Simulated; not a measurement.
Values are calculated unless marked as measured or tabulated.
Species: the nickel ion Ni4+. Configuration: [Ar] 3d6.

Level of theory: non-relativistic Kohn-Sham, LDA (Slater exchange, Perdew-Wang correlation), spin-polarised, spherical densities, point nucleus; open shells are filled with parallel spins first (a radial shooting solver on a logarithmic mesh with Libxc functionals).

Energy parts (hartree):
total: -1501.22466
kinetic: 1499.66633
electron-nucleus: -3530.41747
Hartree: 588.05646
exchange-correlation: -58.52998

Orbitals (lengths in bohr, moments of r in powers of bohr; r(90%) holds 90 % of the orbital's charge):
| orbital | occ. | eigenvalue (hartree) | <r> | r(90%) | <r^4> | <1/r> |
|---|---|---|---|---|---|---|
| 1s up | 1 | -300.2156 | 0.05492 | 0.0978 | 0.00004163 | 27.47 |
| 1s down | 1 | -300.2144 | 0.05492 | 0.0978 | 0.00004162 | 27.47 |
| 2s up | 1 | -37.73747 | 0.2490 | 0.385 | 0.009259 | 5.933 |
| 2s down | 1 | -37.63048 | 0.2486 | 0.384 | 0.009195 | 5.943 |
| 2p up | 3 | -33.27822 | 0.2171 | 0.355 | 0.006739 | 5.899 |
| 2p down | 3 | -33.19703 | 0.2166 | 0.354 | 0.006677 | 5.909 |
| 3s up | 1 | -6.30090 | 0.7374 | 1.10 | 0.6244 | 1.920 |
| 3s down | 1 | -6.11421 | 0.7411 | 1.11 | 0.6403 | 1.909 |
| 3p up | 3 | -4.92789 | 0.7595 | 1.16 | 0.7763 | 1.809 |
| 3p down | 3 | -4.74450 | 0.7651 | 1.17 | 0.8065 | 1.794 |
| 3d up | 5 | -2.61357 | 0.8287 | 1.37 | 1.541 | 1.540 |
| 3d down | 1 | -2.43495 | 0.8491 | 1.41 | 1.753 | 1.513 |
| 4s up | 0 | -1.71811 | 1.944 | 2.81 | 26.52 | 0.6882 |
| 4s down | 0 | -1.66154 | 1.985 | 2.87 | 28.86 | 0.6717 |
| 4p up | 0 | -1.38260 | 2.159 | 3.14 | 41.39 | 0.6164 |
| 4p down | 0 | -1.33678 | 2.213 | 3.22 | 45.71 | 0.5991 |

The highest occupied level is 3d down at -66.258 eV. Spin moment in Bohr magnetons: 4. Virial ratio -V/T = 2.00104.

The run behind this took 0.1 s of wall time on one thread (processor not recorded).
